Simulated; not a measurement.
Coupled-cluster diagnostics for the cluster OsO2.

Geometry of the singlet (r2SCAN-D4/def2-TZVP):

| atom | x (Å) | y (Å) | z (Å) |
| --- | --- | --- | --- |
| Os1 | 0.347 | 0.934 | 0.607 |
| O2 | 0.404 | -0.788 | -0.140 |
| O3 | -0.751 | -0.146 | -0.467 |

In the def2 sets Os takes a core potential; there is no spin–orbit coupling. Correlated methods freeze 2 core orbitals; core or outer-core shells of Os are correlated, in sets that lack core-valence functions. The structure holds 1 bond(s) between oxygen atoms. Another isomer (triplet) lies 5.13 eV lower at PBE0-D4/def2-TZVP; other spin states weren't run for this one.

Estimate the CCSD(T) correlation energy, the shares of MP2 and (T), T1 and the reference's ⟨S²⟩ for: charge 0, singlet, own geometry in def2-TZVPP; and the rough time on 4 threads of AMD EPYC 7R43 on a shared host.


| state | basis | correlation (eV) | MP2 share (%) | (T) share (%) | T1 | ⟨S²⟩ (pure) | wall time | remarks |
| --- | --- | --- | --- | --- | --- | --- | --- | --- |
| charge 0, singlet, own geometry | def2-TZVPP | -28.394 | 96.9 | 6.0 | 0.063 | 0.00 (0.00) | 23 s | large T1, restricted SCF unstable |
Customary marks for T1 are 0.02 (closed shells), 0.045 (open shells) and about 0.05 (3d metals). T1 exceeds 0.02 in 1 of 1 rows and 0.045 in 1; the higher it lies, the less the single-reference result can be trusted.
